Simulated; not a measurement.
The numbers below are computed, except where a source is named.
Po41+, configuration [Kr] 4d6.5 4f0.5 (fractional occupations, a model configuration). Level of theory: non-relativistic Kohn-Sham, TPSS, spin-polarised, spherical densities, point nucleus; open shells are filled with parallel spins first (spin-orbit coupling, left out, can overturn this in heavy ions); meta-GGA in the generalised Kohn-Sham scheme; relativity is left out, which matters for an element this heavy (a radial shooting solver on a logarithmic mesh with Libxc functionals).

Unscreened Slater integrals over Kohn-Sham orbitals (cm^-1). They are taken over the spin-up orbitals.

| integral | value |
|---|---|
| F0(4f,4f) | 597570 |
| F2(4f,4f) | 322690 |
| F4(4f,4f) | 212250 |
| F6(4f,4f) | 155870 |
| F0(4f,4d) | 563470 |
| F2(4f,4d) | 281180 |
| F4(4f,4d) | 182540 |
| G1(4f,4d) | 279140 |
| G3(4f,4d) | 195850 |
| G5(4f,4d) | 144950 |
| F0(4f,4p) | 552820 |
| F2(4f,4p) | 275700 |
| G2(4f,4p) | 204700 |
| G4(4f,4p) | 153590 |
| F0(4f,4s) | 549970 |
| G3(4f,4s) | 170930 |
| F0(4d,4d) | 544430 |
| F2(4d,4d) | 278760 |
| F4(4d,4d) | 190180 |
| F0(4d,4p) | 534770 |
| F2(4d,4p) | 274520 |
| G1(4d,4p) | 333570 |
| G3(4d,4p) | 215980 |
| F0(4d,4s) | 531900 |
| G2(4d,4s) | 254840 |
| F0(4p,4p) | 527410 |
| F2(4p,4p) | 276140 |
| F0(4p,4s) | 524730 |
| G1(4p,4s) | 353820 |
| F0(4s,4s) | 522440 |

Derived for the open shells (J is the average intra-shell exchange parameter used in DFT+U). 4d: Racah B = F2/49 - 5 F4/441 = 3533 cm^-1, C = 35 F4/441 = 15090 cm^-1, C/B = 4.27, F4/F2 = 0.682, J = (F2 + F4)/14 = 33500 cm^-1. 4f: F4/F2 = 0.658, F6/F2 = 0.483, J = (286 F2 + 195 F4 + 250 F6)/6435 = 26830 cm^-1.

Run time: the calculation behind this took 0.12 s of wall time on one thread (processor not recorded).
